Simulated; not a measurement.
Db IV, configuration [Rn] 5f12 6d2 7s2 (not the ground configuration). Method: Dirac Kohn-Sham, BLYP, spin-unpolarised, spherical densities, finite nucleus; open shells fill j = l - 1/2 first; Fermi nuclear charge, rms radius 5.96 fm (estimated from 0.836 A^(1/3) + 0.57 fm); computed with a radial shooting solver on a logarithmic mesh with Libxc functionals.

Radial electron density D(r) = 4 pi r^2 rho(r):

| r (bohr) | D(r) (e/bohr) |
|---|---|
| 0.002613 | 122.1 |
| 0.003042 | 135.8 |
| 0.003542 | 148.9 |
| 0.004123 | 160.6 |
| 0.004838 | 170.4 |
| 0.005632 | 176.5 |
| 0.006557 | 178.9 |
| 0.007634 | 177.3 |
| 0.008958 | 171.9 |
| 0.01043 | 164.5 |
| 0.01214 | 157.3 |
| 0.01413 | 153.0 |
| 0.01645 | 154.1 |
| 0.01931 | 162.8 |
| 0.02248 | 177.2 |
| 0.02617 | 193.6 |
| 0.03046 | 206.3 |
| 0.03575 | 209.5 |
| 0.04162 | 200.8 |
| 0.04845 | 185.6 |
| 0.0564 | 173.7 |
| 0.06619 | 175.1 |
| 0.07706 | 190.2 |
| 0.08971 | 206.9 |
| 0.1044 | 208.3 |
| 0.1226 | 186.2 |
| 0.1427 | 156.5 |
| 0.1661 | 140.7 |
| 0.1934 | 147.3 |
| 0.2269 | 160.0 |
| 0.2642 | 152.4 |
| 0.3075 | 121.1 |
| 0.358 | 85.27 |
| 0.4168 | 64.77 |
| 0.4891 | 60.66 |
| 0.5694 | 60.00 |
| 0.6629 | 53.53 |
| 0.7717 | 42.68 |
| 0.9056 | 31.61 |
| 1.054 | 23.31 |
| 1.227 | 16.65 |
| 1.429 | 11.22 |
| 1.677 | 6.990 |
| 1.952 | 4.397 |
| 2.272 | 2.788 |
| 2.645 | 1.702 |
| 3.104 | 0.8849 |
| 3.614 | 0.3866 |
| 4.207 | 0.1299 |
| 4.898 | 0.03165 |
| 5.748 | 0.004749 |
| 6.691 | 0.0005056 |

D(r) has 5 maxima, at r = 0.00666, 0.0343, 0.0980, 0.234, 0.521 bohr, and minima at 0.0148, 0.0601, 0.170, 0.485 bohr, inside which lie 2.16, 10.65, 30.31, 64.37 electrons.

Time and hardware: the run behind this took 0.34 s of wall time on one thread (processor not recorded).
